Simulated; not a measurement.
The numbers below are computed, except where a source is named.
All-electron atom: U LXXIII in [Ar] 3d2.

Code: a radial shooting solver on a logarithmic mesh with Libxc functionals. Model: scalar-relativistic Kohn-Sham, PBE, spin-polarised, spherical densities, finite nucleus; open shells are filled with parallel spins first (spin-orbit coupling, left out, can overturn this in heavy ions); Fermi nuclear charge, rms radius 5.8571 fm.

Energy parts (hartree):
total: -21939.8984
kinetic: 26671.3765
electron-nucleus: -50605.2232
Hartree: 2245.5092
exchange-correlation: -251.5610

Orbitals (lengths in bohr, moments of r in powers of bohr; r(max) is where P^2 peaks):
orbital  occ.  eigenvalue (hartree)      <r^2>    r(max)
1s up       1             -4478.066  0.0002619  0.008131
1s down     1             -4478.060  0.0002619  0.008131
2s up       1             -1009.549   0.003862   0.04819
2s down     1             -1009.042   0.003858   0.04817
2p up       3             -875.8642   0.003432   0.04111
2p down     3             -875.4311   0.003428   0.04109
3s up       1             -390.4534    0.02264    0.1326
3s down     1             -389.8098    0.02268    0.1327
3p up       3             -352.2317    0.02352    0.1339
3p down     3             -351.6041    0.02357    0.1340
3d up       2             -324.3343    0.01875    0.1076
3d down     0             -323.5305    0.01880    0.1077
4s up       0             -202.9788    0.08082    0.2691
4s down     0             -202.7408    0.08095    0.2693
4p up       0             -187.8444    0.08633    0.2784
4p down     0             -187.6143    0.08648    0.2786
4d up       0             -176.4529    0.08113    0.2661
4d down     0             -176.1962    0.08131    0.2664

The highest occupied level is 3d up at -8825.6 eV. Summed over all electrons, <r^2> = 0.2529 bohr^2, which gives a Langevin (diamagnetic) susceptibility term of -0.2 x 10^-6 cm^3/mol. The density falls to 0.001 e/bohr^3 at r = 0.47 bohr. For comparison, the ionisation energy in NIST's Atomic Spectra Database is 9030 eV (theoretical). In exact Kohn-Sham theory the highest level is minus the ionisation energy; the functional's error, spin-orbit coupling or QED terms that a run lacks, the filling of open shells and the uncertainty of a tabulated value can all part the two. The spin density at the nucleus is -136.5 e/bohr^3 (1s -20.0, 2s -428.7, 3s 312.2). Spin moment in Bohr magnetons: 2.

The calculation behind this needed 0.15 s of wall time on one thread (processor not recorded).
